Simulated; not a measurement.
Consider the ligand exchange at the Al–C bond: `[AlH2][CH2][InH2]` + `OCS[SiH3]` → `[AlH2][O]CS[SiH3]` + `[CH3][InH2]`.

Program: an electronic-structure code. Geometries: PBE0-D4/def2-TZVP. ΔE: electronic, gas phase. CBS: MP2 limit from def2 TZ/QZ plus the TZ coupled-cluster correction, frozen cores. DFT in def2-TZVPP. B3LYP here is the variant with VWN-RPA as its local correlation; programs differ in this. def2 core potentials past Kr. For In outer-core shells are correlated without core-valence functions, which leaves a few kJ/mol of doubt a bond. Each species was taken in one conformer, which may not be the lowest. Close contacts that the SMILES don't draw, and that count in the energies: S···Al 2.50 Å in `[AlH2][O]CS[SiH3]`.

| level | ΔE (kJ/mol) | difference from CCSD(T)/CBS |
| --- | --- | --- |
| PBE-D4 | -137.1 | -1.8 |
| r2SCAN-D4 | -144.5 | -9.2 |
| ωB97X-V | -140.1 | -4.8 |
| ωB97M-V | -139.7 | -4.4 |
| B2PLYP | -136.2 | -0.9 |
| PBE | -131.8 | 3.5 |
| r2SCAN | -143.3 | -8.0 |
| PBE0 | -133.8 | 1.5 |
| B3LYP | -132.0 | 3.3 |
| MP2/def2-TZVPP | -139.9 | -4.6 |
| SCS-MP2/def2-TZVPP | -138.9 | -3.6 |
| CCSD/def2-TZVPP | -135.6 | -0.3 |
| HF/def2-QZVPP | -132.7 | 2.6 |
| SCS-MP2/def2-QZVPP | -137.7 | -2.4 |
| HF/CBS(def2) | -132.7 | 2.6 |
| MP2/CBS(def2) | -137.7 | -2.4 |
| CCSD(T)/CBS | -135.3 | 0 |

Largest T1 diagnostic among the species: 0.013.

In def2-TZVPP, CCSD(T) changes the Hartree–Fock value by −5.2 kJ/mol (the triples alone add −1.9 kJ/mol) and MP2 changes it by −7.7 kJ/mol. The D4 term adds −8.8 kJ/mol with B3LYP and −4.6 kJ/mol with PBE0; it sums over pairs of atoms, weighted by their polarisabilities, and B3LYP, whose exchange is more repulsive, gets the larger term.

CCSD(T)/CBS has its own doubt, a few kJ/mol and more with outer-core shells, so smaller differences from it don't rank the levels.

Wall-clock times of runs on species here (7 to 12 atoms): PBE-D4/def2-TZVPP single point (4 runs), 2.3 to 3.8 s each on 2 to 4 threads; CCSD(T)/def2-QZVPP single point, 10 s on one NVIDIA H100 GPU, with 2 threads; MP2/def2-QZVPP single point (3 runs), 14 to 34 s each on 2 to 4 threads; PBE0-D4/def2-TZVP vibrational analysis (3 runs), 88 s to 3 min each on 2 threads. They ran on AMD EPYC 7R13 or Arm Neoverse V1 (where recorded). Some hosts and some GPUs were shared, and the program was a development build.
